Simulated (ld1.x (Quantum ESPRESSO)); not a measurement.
## Pseudopotential generation for iodine: ultrasoft, PBE, scalar-relativistic.

ld1.x (Quantum ESPRESSO) 7.5 input, shortened:

```
&input
   title='I', zed=53., rel=1, dft='PBE', iswitch=3,
   config='[Kr] 4d10 5s2 5p4 5d-2'
 /
 &inputp
   pseudotype=3, tm=.true., lloc=-1, rcloc=1.70,
   nlcc=.false.
 /
6
5S  1  0   2.00   0.00  1.50  1.75  0.0
5S  1  0   0.00   1.80  1.50  1.75  0.0
5P  2  1   4.00   0.00  1.20  1.55  0.0
5P  2  1   0.00  -0.75  1.20  1.55  0.0
5D  3  2  -2.00   0.25  1.40  1.75  0.0
5D  3  2  -2.00   2.75  1.40  1.75  0.0
 &test
   configts(1)='5s2 5p4'
 /
```

All-electron outer shells of the reference configuration (PBE, scalar-relativistic, ld1.x):

```json
{"shell": "5s", "level (eV)": "-26.25", "outermost node (bohr)": "0.88", "outermost maximum (bohr)": "1.70"}
{"shell": "5p", "level (eV)": "-15.35", "outermost node (bohr)": "0.96", "outermost maximum (bohr)": "1.97"}
```

Problem. Does this generation succeed?

Solution. No. ld1.x (Quantum ESPRESSO) 7.5 stopped with "run_pseudo: Errors in PS-KS equation": the pseudo-atom solver did not find the valence states with the expected number of nodes, which is the usual sign of a ghost state. Before that it printed "Warning: n=2, l=1 expected 0 nodes, found 1".

Timing: the run behind this lasted 0.78 s of wall time on one thread (processor not recorded).
